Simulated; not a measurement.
Results at the PBE0-D4/def2-TZVP geometry: HOMO energy (PBE0/def2-TZVPP) -7.37 eV; HOMO energy (B3LYP/def2-TZVPP) -7.15 eV; HOMO–LUMO gap (PBE0/def2-TZVPP) 6.84 eV.

Each molecule was computed in one conformer, which needn't be the lowest.

Q: Which molecule gave them?
A. `[CH3][ZnH]`
B. `C[O][Zn][NH2]`
C. `CC(C)[O][Zn][O]C(C)C`
D. `[F][ZnH]`

A: C. The others give `C[O][Zn][NH2]`: -7.07, -6.85, 6.44; `[F][ZnH]`: -9.67, -9.53, 9.18; `[CH3][ZnH]`: -7.51, -7.32, 7.25.

B3LYP here is the variant with VWN-RPA as its local correlation; programs differ in this.

Wall-clock times of runs on species here: PBE0-D4/def2-TZVP vibrational analysis (3 runs), 9.5 to 45 s each. They ran on 2 to 4 threads of various AMD EPYC and Arm Neoverse processors. Shared hosts; development build.
